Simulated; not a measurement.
Reaction (cleavage of the Si–Si bond): `F[SiH]([SiH3])C[SiH3]` + `N[AsH2]` → `N[AsH][SiH3]` + `F[SiH2]C[SiH3]`

Calculated with an electronic-structure code (gas phase, PBE0-D4/def2-TZVP geometries, no zero-point term in ΔE). CCSD(T)/CBS is the MP2 limit (def2-TZVPP, def2-QZVPP) plus CCSD(T) − MP2 in def2-TZVPP, frozen cores. DFT in def2-TZVPP. B3LYP here is the variant with VWN-RPA as its local correlation; programs differ in this. For As outer-core shells are correlated without core-valence functions, which leaves a few kJ/mol of doubt a bond. Scalar relativity is left out up to krypton. One conformer a species, not always the lowest.

```csv
level,ΔE (eV)
B3LYP,-0.32
HF/def2-TZVPP,-0.38
CCSD/def2-TZVPP,-0.31
HF/def2-QZVPP,-0.37
```

(1) What does CCSD(T)/CBS give? (Best estimate.)

Largest T1 diagnostic among the species: 0.012.

## Answers

(1) Computed: -0.32 eV. The listed levels differ from it by 0.00, -0.06, 0.01, -0.05 eV.

CCSD(T)/CBS has its own doubt, a few kJ/mol and more with outer-core shells, so smaller differences from it don't rank the levels.

Wall-clock times of runs on species here: PBE0-D4/def2-TZVP vibrational analysis (2 runs), 45 s to 2.5 min each. They ran on 2 threads of Arm Neoverse V1 or Intel Xeon Platinum 8375C. Shared hosts; development build.
